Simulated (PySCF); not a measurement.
Question: What does the GFN2-xTB structure of `C=CC(C)(C)C#N` look like in three dimensions?

Answer: 
```
atom  x, y, z in Å
C1     2.1906    0.0514   -0.5146
C2     1.0004   -0.5160   -0.4821
C3    -0.2321    0.0713    0.1649
C4    -1.1572    0.6300   -0.9306
C5    -0.9628   -1.0030    0.9849
C6     0.1205    1.1566    1.0589
N7     0.3734    2.0122    1.7735
H8     3.0230   -0.4152   -1.0136
H9     2.3846    1.0004   -0.0420
H10    0.8277   -1.4696   -0.9639
H11   -0.6454    1.4043   -1.4988
H12   -2.0555    1.0569   -0.4889
H13   -1.4455   -0.1690   -1.6103
H14   -1.2743   -1.8162    0.3325
H15   -0.3089   -1.4033    1.7574
H16   -1.8459   -0.5819    1.4614
```

Any rigid rotation of these coordinates is as good. Atoms count from 1 in this order. Of the pairs four or more bonds apart, C6···H9 is among the closest relative to their van der Waals radii: 2.52 Å, 87 % of the sum of Bondi's values. The 5 C–C bonds span 1.319 Å (C1=C2, drawn double) to 1.539 Å (C3–C4, drawn single), a spread of 0.220 Å.

Bonds between heavy atoms (Å): C1=C2 1.319, C2–C3 1.511, C3–C4 1.539, C3–C5 1.536, C3–C6 1.450, C6≡N7 1.143.

The geometry is computed with GFN2-xTB (gas phase).

Point group: C1 (no symmetry element, even within 0.4 Å). Not checked by GFN2-xTB frequencies. One conformer, not necessarily the lowest (C1–C2–C3–C4 103°).

Time and hardware: the PBE0/pcSseg-1 NMR shielding run behind this (16 atoms in its input) took 20 s on one thread (processor not recorded).
